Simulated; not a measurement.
Results of a calculation; reference values are marked as such.
Rn V, configuration [Hg] 6p2.

Code: a radial shooting solver on a logarithmic mesh with Libxc functionals. Model: scalar-relativistic Kohn-Sham, LDA (Slater exchange, Perdew-Wang correlation), spin-polarised, spherical densities, finite nucleus; open shells are filled with parallel spins first (spin-orbit coupling, left out, can overturn this in heavy ions); Fermi nuclear charge, rms radius 5.6915 fm.

Energy parts (hartree):
part                       energy
total                 -23531.4505
kinetic                26956.2528
electron-nucleus      -58897.9985
Hartree                 8816.1848
exchange-correlation    -405.8896

Orbitals (lengths in bohr, moments of r in powers of bohr; <r^-3> diverges for s and p1/2; r(90%) holds 90 % of the orbital's charge):
orbital  occ.  eigenvalue (hartree)  <r^-3>   <1/r>      <r^2>  r(90%)
1s up       1             -3620.591       -   109.1  0.0003157  0.0277
1s down     1             -3620.589       -   109.1  0.0003157  0.0277
2s up       1             -660.7544       -   25.68   0.004758  0.0986
2s down     1             -660.7532       -   25.68   0.004758  0.0986
2p up       3             -561.0370   35820   22.17   0.004121  0.0948
2p down     3             -561.0352   35820   22.17   0.004121  0.0948
3s up       1             -163.2688       -   9.507    0.03052   0.240
3s down     1             -163.2672       -   9.507    0.03052   0.240
3p up       3             -135.0588    8460   8.502    0.03199   0.248
3p down     3             -135.0572    8460   8.502    0.03199   0.248
3d up       5             -107.9134   994.8   7.948    0.02653   0.233
3d down     5             -107.9119   994.8   7.948    0.02653   0.233
4s up       1             -40.12206       -   4.122     0.1437   0.511
4s down     1             -40.11970       -   4.122     0.1437   0.511
4p up       3             -30.87842    2142   3.679     0.1656   0.552
4p down     3             -30.87587    2142   3.679     0.1656   0.552
4d up       5             -20.69829   225.6   3.317     0.1834   0.592
4d down     5             -20.69550   225.6   3.317     0.1834   0.592
4f up       7              -9.59448   48.03   2.952     0.1962   0.639
4f down     7              -9.59150   48.04   2.952     0.1961   0.639
5s up       1              -9.01743       -   1.796     0.6597    1.09
5s down     1              -9.01110       -   1.796     0.6594    1.09
5p up       3              -6.30320   450.8   1.548     0.8495    1.24
5p down     3              -6.29585   451.3   1.549     0.8478    1.24
5d up       5              -3.29813   35.14   1.230      1.302    1.57
5d down     5              -3.28376   35.43   1.235      1.289    1.56
6s up       1              -2.31326       -  0.7432      3.386    2.47
6s down     1              -2.26068       -  0.7492      3.356    2.46
6p up       2              -1.68341   73.22  0.6142      4.816    2.95
6p down     0              -1.62350   73.83  0.6150      4.840    2.97

The highest occupied level is 6p up at -45.808 eV. Spin moment in Bohr magnetons: 2. The density falls to 0.001 e/bohr^3 at r = 3.54 bohr.

Run time: the run behind this took 0.3 s of wall time on one thread (processor not recorded).
